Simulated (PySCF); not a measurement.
Geometry:
| atom | x (Å) | y (Å) | z (Å) |
| --- | --- | --- | --- |
| Ru1 | -0.108 | -0.003 | -0.111 |
| C2 | -0.108 | -0.021 | 1.930 |
| N3 | -0.150 | -0.032 | 3.091 |
| C4 | 0.021 | 0.015 | -2.068 |
| O5 | 0.124 | 0.027 | -3.195 |
| C6 | 1.933 | 0.000 | -0.063 |
| N7 | 3.094 | -0.001 | -0.074 |
| C8 | -2.067 | -0.007 | -0.026 |
| O9 | -3.196 | -0.011 | 0.053 |
| C10 | 0.047 | 1.943 | 0.065 |
| O11 | 0.187 | 3.053 | 0.216 |
| C12 | 0.054 | -1.952 | 0.035 |
| O13 | 0.199 | -3.063 | 0.170 |

Geometry: PBE0-D3(BJ)/def2-SVP; GIAO shifts from PySCF, gas phase, scalar relativity only through the core potential, averaged over equivalent atoms.

At PBE0/pcSseg-1 (def2-TZVP on Ru) (244 basis functions, 2.5 min wall time on 1 thread of an Arm Neoverse N1, shared host):
```
  atoms  δ (ppm)
  C4/C8    204.7
C10/C12    204.6
  C2/C6    117.4
  N3/N7    383.5
O11/O13    424.5
  O5/O9    421.5
```

Chemical shifts δ = σref − σ; TMS for ¹³C (σ = 184.41 ppm); NH3 for ¹⁵N (σ = 265.67 ppm); ¹⁷O (σ = 334.56 ppm) against H2O, all at this level.

Q: Estimate the result of repeating the calculation with wB97X-D/pcSseg-1 (def2-TZVP on Ru).

A: 
| atoms | δ at wB97X-D/pcSseg-1 (def2-TZVP on Ru) | change |
| --- | --- | --- |
| C4/C8 | 207.8 | +3.1 |
| C10/C12 | 207.0 | +2.4 |
| C2/C6 | 120.4 | +3.0 |
| N3/N7 | 383.0 | -0.5 |
| O11/O13 | 426.8 | +2.3 |
| O5/O9 | 424.4 | +2.9 |

Chemical shifts δ = σref − σ; ¹³C (184.54 ppm) vs TMS; ¹⁵N (263.98 ppm) vs NH3; ¹⁷O (333.19 ppm) vs H2O, all at this level.

The largest change is at C4/C8 (carbon bonded to O, Ru). Cost: 244 basis functions, 2.4 min wall time on 1 thread of an Arm Neoverse N1, shared host. The order of the carbon signals is the same at both levels.

Ru is described by an effective core potential, so it has no shielding of its own here; spin–orbit effects on the atoms bonded to it, which can be large, are absent, and the values of these neighbours are rough. Unscaled 17O shifts of doubly bonded oxygen tend to come out too high, by tens of ppm or more. Experimental scales use liquid or dissolved standards, which lie at an offset from isolated NH3 (liquid NH3: subtract about 20 ppm) and H2O (liquid H2O: subtract about 36 ppm). Unscaled 15N shifts of sp2 nitrogen come out 20 to 40 ppm too high even then.
